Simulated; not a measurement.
Polarisabilities and homonuclear dispersion coefficients (atomic units). All-electron calculation, scalar-relativistic Kohn-Sham, LDA (Slater exchange, Perdew-Wang correlation), spin-polarised, spherical densities, finite nucleus; open shells are filled with parallel spins first (spin-orbit coupling, left out, can overturn this in heavy ions); Fermi nuclear charge, rms radius of each element as measured or else 0.836 A^(1/3) + 0.57 fm. Program: a radial shooting solver on a logarithmic mesh with Libxc functionals. Response by self-consistent Sternheimer equations with the Hartree and adiabatic LDA kernel, the relativistic mass of each level held fixed and spin-orbit coupling left out. For heavy and open-shell atoms this level of theory can miss by tens of per cent. "Uncoupled" leaves out the induced potential. Quadrupole and octupole values are given only where no p, d or f shell is open.

\begin{tabular}{lrrrrrrrr}
species & configuration & alpha1 (bohr^3) & alpha1, uncoupled & alpha2 (bohr^5) & alpha3 (bohr^7) & C6 & C8 & recommended alpha1 \\ \hline
Sr & [Kr] 5s2 & 178.4 & 326.1 & 4482 & 110000 & 2755 & 348500 & 197.2 +/- 0.2 \\
Zr2+ & [Kr] 4d2 & 12.73 & 16.97 & - & - & 62.65 & - & - \\
Nb3+ & [Kr] 4d2 & 6.053 & 8.552 & - & - & 26.31 & - & - \\
Mo4+ & [Kr] 4d2 & 3.711 & 5.422 & - & - & 14.16 & - & - \\
Tc5+ & [Kr] 4d2 & 2.568 & 3.825 & - & - & 8.617 & - & - \\
Ru6+ & [Kr] 4d2 & 1.902 & 2.867 & - & - & 5.650 & - & - \\
Rh7+ & [Kr] 4d2 & 1.472 & 2.234 & - & - & 3.898 & - & - \\
Pd8+ & [Kr] 4d2 & 1.175 & 1.789 & - & - & 2.791 & - & - \\
\end{tabular}

Recommended values: Schwerdtfeger and Nagle, table of static dipole polarisabilities (2023 update), measured or computed.

Timing: 8 timed runs behind this needed 0.86 to 0.97 s of wall time each (median 0.89 s), on one thread (processor not recorded).
